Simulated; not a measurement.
The numbers below are computed, except where a source is named.
How relativity changes the ionisation of neutral hassium ([Rn] 5f14 6d6 7s2) to Hs+ ([Rn] 5f14 6d5 7s2). Spin-unpolarised spherical Kohn-Sham, PBEsol, point nucleus unless stated (finite: rms radius 5.9666 fm), a radial shooting solver on a logarithmic mesh with Libxc functionals. A level marked "c x" has the speed of light scaled by that factor and shares open shells by 2j + 1; other Dirac levels either fill j = l - 1/2 first or share by 2j + 1.

| level | E(Hs) (hartree) | E(Hs+) (hartree) | IE (eV) | HOMO | <r> HOMO (bohr) |
|---|---|---|---|---|---|
| non-rel. | -37552.8865 | -37552.4119 | 12.914 | 7s | 3.624 |
| scalar-rel. | -42615.3254 | -42614.9752 | 9.532 | 6d | 2.089 |
| scalar-rel., finite nucleus | -42515.6446 | -42515.2928 | 9.575 | 6d | 2.087 |
| Dirac, 2j+1 shares | -42955.0080 | -42954.6553 | 9.600 | 6d5/2 | 2.179 |
| Dirac, low j first | -42955.1197 | -42954.8108 | 8.404 | 6d5/2 | 2.208 |
| Dirac, 2j+1 shares, finite nucleus | -42851.5054 | -42851.1510 | 9.643 | 6d5/2 | 2.176 |
| Dirac, c x 1.25 | -40456.8242 | -40456.4248 | 10.868 | 6d5/2 | 2.074 |
| Dirac, c x 1.5 | -39423.3227 | -39422.8995 | 11.517 | 7s1/2 | 3.288 |
| Dirac, c x 2 | -38537.8767 | -38537.4306 | 12.140 | 7s1/2 | 3.442 |

NIST Atomic Spectra Database: 7.6 eV (semi-empirical). The relativistic part of the total energy of Hs is -5299 hartree (Dirac, 2j+1 shares, finite nucleus), 14 % of the non-relativistic value. Spin polarisation and multiplet splitting of open shells are left out at every level.

Beside tabulated values, note that relativity, absent from the non-relativistic runs, is large for the heavy elements, and spin-unpolarised runs miss the spin-polarisation part of the exchange energy of open shells, and scalar-relativistic runs lack spin-orbit coupling.

Time and hardware: 18 timed runs behind this needed 0.1 to 0.21 s of wall time each (median 0.19 s), on one thread (processor not recorded).
